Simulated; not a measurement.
Reactions of `C[SiH2][AlH][F]`.

Gas-phase electronic energies from the program, PBE0-D4/def2-TZVP geometries. CBS: MP2 limit from def2 TZ/QZ plus the TZ coupled-cluster correction, frozen cores. This one scheme is used for every species. DFT in def2-TZVPP. No spin–orbit coupling; open shells (•) take unrestricted orbitals. Elements past krypton have def2 core potentials. For Sn, Te outer-core shells are correlated without core-valence functions, which leaves a few kJ/mol of doubt a bond. Each species was taken in one conformer, which may not be the lowest. Close contacts that the SMILES don't draw, and that count in the energies: Cl···Al 2.46 Å in `C[SiH2][AlH][CH2]Cl`.

| reaction | B2PLYP (kcal/mol) | ωB97M-V (kcal/mol) |
| --- | --- | --- |
| `C[SiH2][AlH][F]` + `CCl` → `C[SiH2][AlH][CH2]Cl` + H–F | 45.0 | 41.7 |
| `C[SiH2][AlH][F]` + `CC(C)Cl` → `[CH3][AlH][SiH2]C` + `CC(F)Cl` | 54.4 | 52.6 |
| `C[SiH2][AlH][F]` + `OC[SiH2]CCl` → `C[SiH2][AlH][CH2]Cl` + `OC[SiH2]F` | 9.4 | 8.3 |
| `C[SiH2][AlH][F]` → `[F][AlH]`• + `C[SiH2]`• | 67.7 | 72.5 |
| `C[SiH2][AlH][F]` + `CC(C)N` → `CC(C)[NH][AlH][F]` + `C[SiH3]` | -24.7 | -24.8 |
| `C[SiH2][AlH][F]` + H₂Te → `C[SiH2][TeH]` + `[F][AlH2]` | -15.1 | -15.9 |
| `C[SiH2][AlH][F]` + `C=O` → `O=[CH][AlH][F]` + `C[SiH3]` | 3.0 | 2.3 |
| `C[SiH2][AlH][F]` + CH₃OH → `C[SiH2][AlH][CH2]O` + H–F | 51.6 | 49.1 |
| `C[SiH2][AlH][F]` + `[CH3][AlH][NH][SiH2]Cl` → `C[SiH2]N[SiH2]Cl` + `[CH3][AlH][AlH][F]` | 12.2 | 12.3 |
| `C[SiH2][AlH][F]` + `[SnH4]` → `C[SiH2][AlH][SnH3]` + H–F | 36.2 | 35.3 |

Task: Give the CCSD(T)/CBS values in the same order. (Best estimate.)

Result: the program gave: 41.6, 55.8, 9.1, 72.7, -23.7, -16.0, 4.1, 49.1, 11.4, 32.2 kcal/mol.

Largest T1 diagnostic: 0.016, for `[F][AlH]`•.

Wall-clock times of runs on species here (2 to 15 atoms): PBE0-D4/def2-TZVPP single point (26 runs), 0.15 to 22 s each on 2 to 4 threads, plus one NVIDIA H100 GPU for one of the runs; PBE0-D4/def2-TZVP vibrational analysis (22 runs), 1.2 s to 4.1 min each on 2 to 4 threads. They ran on various AMD EPYC and Arm Neoverse processors (where recorded). Some hosts and some GPUs were shared with other jobs. The program was a development build.
